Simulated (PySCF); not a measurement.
CH₄ClNOSi₂, SMILES O[Si@@]1(Cl)N=C[SiH2]1. Heavy atoms are numbered as in [OH:1][Si@@:2]1([Cl:3])[N:4]=[CH:5][SiH2:6]1. Hydrogens are named by the atom that carries them.

The structure is a stationary point at TPSSh-D3(BJ)/def2-SVP. The structure was generated by enumeration; whether it is a known compound was not checked. The values are those of a single conformer.

The numbers are results of PBE/def2-TZVP run with PySCF, not measurements.

Atomic charges (e), one atom of each kind:

```json
[
 {"atom": "O1 (OH)", "Mulliken": "-0.47", "meta-Löwdin": "-0.70", "IAO": "-0.75", "Löwdin": "-0.09"},
 {"atom": "Si2", "Mulliken": "0.53", "meta-Löwdin": "0.96", "IAO": "1.07", "Löwdin": "-0.30"},
 {"atom": "Cl3", "Mulliken": "-0.22", "meta-Löwdin": "-0.28", "IAO": "-0.30", "Löwdin": "0.23"},
 {"atom": "N4", "Mulliken": "-0.21", "meta-Löwdin": "-0.43", "IAO": "-0.51", "Löwdin": "0.02"},
 {"atom": "C5 (CH)", "Mulliken": "-0.07", "meta-Löwdin": "-0.14", "IAO": "-0.19", "Löwdin": "-0.32"},
 {"atom": "Si6 (SiH2)", "Mulliken": "0.01", "meta-Löwdin": "0.23", "IAO": "0.32", "Löwdin": "0.21"},
 {"atom": "H on O1", "Mulliken": "0.32", "meta-Löwdin": "0.36", "IAO": "0.37", "Löwdin": "0.18"},
 {"atom": "H on C5", "Mulliken": "0.12", "meta-Löwdin": "0.12", "IAO": "0.15", "Löwdin": "0.12"},
 {"atom": "H on Si6", "Mulliken": "0.00", "meta-Löwdin": "-0.05", "IAO": "-0.08", "Löwdin": "-0.02"}
]
```

Task: Give the Mayer and Wiberg (Löwdin basis) orders of the bonds. (Estimate from the structure and the level; the computed values follow.)

Result: 
```csv
bond,Mayer,Wiberg
O1–Si2,1.28,1.73
Si2–Cl3,1.14,1.79
Si2–N4,0.99,1.18
N4–C5,1.85,2.28
Si2–Si6,0.90,1.01
C5–Si6,0.92,1.11
```
